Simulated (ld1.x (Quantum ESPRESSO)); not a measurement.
# fluorine (F) PAW: all-electron and pseudo phase curves

F, PAW, made with ld1.x (Quantum ESPRESSO) 7.5 (PBEsol, non-relativistic). Core [He], reference 2s2 2p5. Waves: 2s (bound): rcut 0.70, rcutus 0.80 bohr; 2s channel at -1 Ry: rcut 0.70, rcutus 0.80 bohr; 2p (bound): rcut 1.50, rcutus 2.05 bohr; 2p channel at -0.1 Ry: rcut 1.50, rcutus 2.05 bohr. Local part: all-electron potential smoothed inside 0.65 bohr (lloc = -1). Core correction: a·sin(br)/r model core, default radius (ld1.x builds one for every PAW set, though the input has nlcc=.false.). Augmentation charge: BESSEL, radius 0.50 bohr.

The phase is arctan(r·u′/u) with u = r·R(r), unwrapped; energies in Ry, scanned from -4 to 5 Ry. A pole is an energy at which the radial function vanishes at the test radius. The pseudo phase is shifted by a multiple of π to meet the all-electron one at the reference energy, and phase errors are pseudo minus all-electron; the curves can meet again beyond the range given. Levels narrower than the energy grid can be missing from the lists of poles.

Task: For each channel, where are the poles, and over which energies does the pseudopotential scatter like the atom?

Result:

| channel | radius (bohr) | reference energy (Ry) | poles, all-electron | poles, pseudo | unbroken range about the reference energy with phases within 0.05 rad | phase error 1 Ry above the reference energy (rad) |
| --- | --- | --- | --- | --- | --- | --- |
| s | 2.25 | -2.18 | -2.02 | -2.02 | the whole range | -0.000 |
| p | 2.25 | -0.81 | -0.57 | -0.57, 0.29 | below 0.2 | -0.041 |

The ghost test of this file was not conclusive. Its overlap operator is not positive definite in a basis up to 400 Ry (lowest eigenvalue p -0.56), so the file is unfit for use: the generalised eigenproblem breaks down once the basis is large enough, and its test numbers describe a broken file.

Phases in the p channel:

| E (Ry) | all-electron | pseudo |
| --- | --- | --- |
| -4.00 | 1.344 | 1.318 |
| -3.52 | 1.328 | 1.301 |
| -3.04 | 1.306 | 1.279 |
| -2.56 | 1.277 | 1.249 |
| -2.08 | 1.231 | 1.203 |
| -1.60 | 1.138 | 1.110 |
| -1.12 | 0.717 | 0.686 |
| -0.64 | -1.495 | -1.498 |
| -0.16 | -1.770 | -1.770 |
| 0.32 | -1.891 | -4.880 |
| 0.80 | -2.020 | -5.050 |
| 1.28 | -2.227 | -5.124 |
| 1.76 | -2.663 | -5.208 |
| 2.24 | -3.480 | -5.315 |
| 2.72 | -4.091 | -5.463 |
| 3.20 | -4.363 | -5.675 |
| 3.68 | -4.501 | -5.977 |
| 4.16 | -4.584 | -6.355 |
| 4.64 | -4.642 | -6.724 |

Time and hardware: the run behind this took 0.58 s of wall time on one thread (processor not recorded).
